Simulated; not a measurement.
All-electron atom: Cl V in [He] 2s2 2p5 3s2 3p1 4s1 (not the ground configuration).

Method: scalar-relativistic Kohn-Sham, LDA (Slater exchange, Perdew-Wang correlation), spin-polarised, spherical densities, point nucleus; open shells are filled with parallel spins first; computed with a radial shooting solver on a logarithmic mesh with Libxc functionals.

Energy parts (eV):
part                      energy
total                 -12150.226
kinetic                12201.564
electron-nucleus      -27908.317
Hartree                 4198.041
exchange-correlation    -641.514

Orbitals (lengths in bohr, moments of r in powers of bohr; <r^-3> diverges for s and p1/2):
orbital	occ.	eigenvalue (eV)	<r^2>	<1/r>	<r^4>	<r^-3>
1s up	1	-2861.562	0.01118	16.63	0.0003222	-
1s down	1	-2858.535	0.01117	16.64	0.0003212	-
2s up	1	-351.9098	0.2231	3.393	0.08814	-
2s down	1	-347.5061	0.2243	3.380	0.08915	-
2p up	3	-294.8620	0.1894	3.309	0.07448	110.0
2p down	2	-289.7990	0.1912	3.296	0.07599	109.1
3s up	1	-86.2147	1.823	1.115	5.082	-
3s down	1	-83.6111	1.844	1.108	5.203	-
3p up	1	-71.5309	2.015	1.037	6.465	15.70
3p down	0	-68.9487	2.046	1.030	6.666	15.50
4s up	1	-34.3868	8.617	0.5001	103.7	-
4s down	0	-32.5231	8.932	0.4917	112.3	-

The highest occupied level is 4s up at -34.387 eV. The configuration is held as typed, so some empty levels lie below it. The density falls to 0.001 e/bohr^3 at r = 3.87 bohr.

Timing: the calculation behind this needed 0.06 s of wall time on one thread (processor not recorded).
